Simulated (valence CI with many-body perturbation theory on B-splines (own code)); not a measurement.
# Fl¹¹⁺: E2, M1 decay

Level of theory: relativistic CI+MBPT: three valence electrons over a frozen Dirac-Fock core [Rn] 5f14, a basis of 9 s, 9 p, 10 d, 8 f, 5 g, 3 h, 1 i functions for each j, with the one-electron correlation potential Σ1, the two-electron term Σ2, the three-electron term Σ3, Breit, model QED; selected CI, second order for the rest, scaled by the run's own slope (own B-spline code, finite nucleus).

No measured levels were compared; by estimate terms of the open shell hold to 2 to 4 % of their energy, and close levels can change places. Core correlation moves these levels by up to 14000 cm⁻¹, and in measured spectra 5 to 20 % of such shifts remained as error; rates that hang on mixing are uncertain with them. The list stops below the first excitations out of the core. The start configuration was taken from a lighter ion of the sequence.

Lines 51 to 100 of 119 in falling wavelength, among levels below 348700 cm⁻¹, chosen from the decays that carry over 1 % of a level's rate. Wavelengths and rates use the calculated energies, so an error of 2000 cm⁻¹ moves a line at 1406 Å by 2.8 % and its rate by three times that or more. Electric multipoles are in the length gauge, E1 and E2 with the static RPA response of the core. Weak lines are less certain than strong ones. Lines between different terms over intervals too small for the method are left out, as are lines whose strength nearly cancels.

Levels are named by their leading jj configuration (3d3/2^4 stands for four electrons in 3d with j = 3/2), which in mixed levels can hold well under half, so a name can repeat and another be missing. Letters in brackets count levels of one name in rising energy.

```tsv
λ vac (Å)	Upper	Lower	Type	A (s⁻¹)	Branch %
1406	(6d5/2^3) J=5/2	(6d3/2 6d5/2^2) J=3/2 [a]	M1	1.82e+03	28.1
1368	(6d3/2 6d5/2^2) J=5/2 [b]	(6d3/2^2 6d5/2) J=5/2 [a]	M1	9.45e+01	6.6
1336	(6d3/2 6d5/2^2) J=7/2 [b]	(6d3/2^2 6d5/2) J=5/2 [a]	M1	9.56e+01	8.0
1326	(6d3/2^2 6d5/2) J=5/2 [b]	(6d3/2^3) J=3/2	M1	2.03e+02	60.1
1326	(6d3/2^2 6d5/2) J=5/2 [b]	(6d3/2^3) J=3/2	E2	1.74e+01	5.1
1249	(6d5/2^3) J=5/2	(6d3/2 6d5/2^2) J=7/2 [a]	M1	9.60e+02	14.8
1222	(6d3/2 6d5/2^2) J=3/2 [b]	(6d3/2^2 6d5/2) J=1/2	M1	4.32e+01	1.5
1213	(6d3/2 6d5/2^2) J=3/2 [b]	(6d3/2^2 6d5/2) J=7/2	E2	9.35e+01	3.3
1150	(6d3/2 6d5/2^2) J=3/2 [b]	(6d3/2^2 6d5/2) J=3/2	M1	3.52e+02	12.3
1075	(6d3/2 6d5/2^2) J=3/2 [b]	(6d3/2^2 6d5/2) J=5/2 [a]	M1	6.25e+02	21.7
1022	(6d5/2^3) J=5/2	(6d3/2^2 6d5/2) J=5/2 [b]	M1	8.76e+01	1.4
871.7	(6d3/2 6d5/2^2) J=5/2 [b]	(6d3/2^3) J=3/2	E2	6.58e+01	4.6
772.7	(6d3/2 6d5/2 7s) J=7/2 [a]	(6d3/2 6d5/2^2) J=11/2	E2	6.69e+02	1.7
740.8	(6d3/2 6d5/2 7s) J=5/2 [a]	(6d3/2 6d5/2^2) J=5/2 [a]	E2	1.34e+03	3.2
735.3	(6d3/2^2 7s) J=3/2	(6d3/2^2 6d5/2) J=1/2	E2	1.63e+03	7.0
734.6	(6d3/2 6d5/2 7s) J=9/2	(6d3/2 6d5/2^2) J=7/2 [b]	E2	7.85e+02	1.8
733.8	(6d3/2 6d5/2 7s) J=5/2 [b]	(6d3/2 6d5/2^2) J=7/2 [b]	E2	1.17e+03	2.0
732.1	(6d3/2^2 7s) J=3/2	(6d3/2^2 6d5/2) J=7/2	E2	2.11e+03	9.1
724.3	(6d3/2 6d5/2 7s) J=5/2 [b]	(6d3/2 6d5/2^2) J=5/2 [b]	E2	8.42e+02	1.5
719.3	(6d3/2 6d5/2 7s) J=5/2 [a]	(6d3/2 6d5/2^2) J=1/2	E2	7.26e+02	1.7
717.3	(6d3/2^2 7s) J=1/2	(6d3/2^2 6d5/2) J=5/2 [b]	E2	9.60e+03	21.0
715.8	(6d3/2 6d5/2 7s) J=7/2 [a]	(6d3/2 6d5/2^2) J=9/2	E2	3.31e+03	8.3
711.6	(6d3/2 6d5/2 7s) J=5/2 [a]	(6d3/2 6d5/2^2) J=3/2 [a]	E2	1.89e+03	4.4
709.9	(6d3/2 6d5/2 7s) J=3/2 [a]	(6d3/2 6d5/2^2) J=5/2 [a]	E2	5.17e+03	11.8
708.8	(6d3/2^2 7s) J=3/2	(6d3/2^2 6d5/2) J=3/2	E2	3.65e+03	15.7
703.5	(6d3/2^2 7s) J=5/2	(6d3/2^2 6d5/2) J=9/2	E2	7.00e+03	18.1
698.2	(6d3/2^2 7s) J=5/2	(6d3/2^2 6d5/2) J=7/2	E2	4.07e+03	10.5
692.7	(6d3/2 6d5/2 7s) J=9/2	(6d3/2 6d5/2^2) J=11/2	E2	5.77e+03	13.0
692.2	(6d3/2 6d5/2 7s) J=7/2 [a]	(6d3/2 6d5/2^2) J=7/2 [a]	E2	2.76e+03	6.9
690.2	(6d3/2 6d5/2 7s) J=3/2 [a]	(6d3/2 6d5/2^2) J=1/2	E2	9.50e+02	2.2
683.1	(6d3/2 6d5/2 7s) J=3/2 [a]	(6d3/2 6d5/2^2) J=3/2 [a]	E2	1.08e+03	2.5
679.5	(6d3/2^2 7s) J=3/2	(6d3/2^2 6d5/2) J=5/2 [a]	E2	5.57e+03	24.0
677.0	(6d3/2^2 7s) J=5/2	(6d3/2^2 6d5/2) J=3/2	E2	7.88e+02	2.0
668.9	(6d3/2 6d5/2 7s) J=5/2 [a]	(6d3/2 6d5/2^2) J=7/2 [a]	E2	7.20e+03	17.0
664.1	(6d3/2 6d5/2 7s) J=5/2 [b]	(6d3/2 6d5/2^2) J=3/2 [a]	E2	2.52e+03	4.4
650.2	(6d3/2^2 7s) J=5/2	(6d3/2^2 6d5/2) J=5/2 [a]	E2	3.19e+03	8.2
646.6	(6d3/2 6d5/2 7s) J=9/2	(6d3/2 6d5/2^2) J=9/2	E2	3.14e+03	7.0
646.0	(6d3/2 6d5/2 7s) J=5/2 [b]	(6d3/2 6d5/2^2) J=9/2	E2	1.20e+04	20.8
643.6	(6d3/2 6d5/2 7s) J=3/2 [a]	(6d3/2 6d5/2^2) J=7/2 [a]	E2	7.84e+02	1.8
626.7	(6d3/2 6d5/2 7s) J=5/2 [b]	(6d3/2 6d5/2^2) J=7/2 [a]	E2	1.33e+03	2.3
616.3	(6d3/2 6d5/2 7s) J=7/2 [a]	(6d3/2^2 6d5/2) J=5/2 [b]	E2	7.69e+02	1.9
597.8	(6d3/2 6d5/2 7s) J=5/2 [a]	(6d3/2^2 6d5/2) J=5/2 [b]	E2	5.96e+02	1.4
577.5	(6d3/2 6d5/2 7s) J=3/2 [a]	(6d3/2^2 6d5/2) J=5/2 [b]	E2	4.02e+03	9.2
577.3	(6d3/2^2 7s) J=1/2	(6d3/2^2 6d5/2) J=5/2 [a]	E2	6.25e+03	13.7
564.3	(6d3/2 6d5/2 7s) J=9/2	(6d3/2^2 6d5/2) J=5/2 [b]	E2	6.17e+03	13.9
563.8	(6d3/2 6d5/2 7s) J=5/2 [b]	(6d3/2^2 6d5/2) J=5/2 [b]	E2	4.14e+03	7.2
542.3	(6d3/2 6d5/2 7s) J=7/2 [a]	(6d3/2^2 6d5/2) J=9/2	E2	2.20e+03	5.5
539.1	(6d3/2 6d5/2 7s) J=7/2 [a]	(6d3/2^2 6d5/2) J=7/2	E2	5.99e+03	15.1
529.7	(6d3/2^2 7s) J=3/2	(6d3/2^3) J=3/2	E2	1.01e+04	43.4
527.8	(6d3/2 6d5/2 7s) J=5/2 [a]	(6d3/2^2 6d5/2) J=9/2	E2	1.67e+04	39.4
```

Run time: the run behind this needed 2.2 min of wall time on one thread of Intel Xeon at 2.3 GHz. The host was shared, so the time is rough.
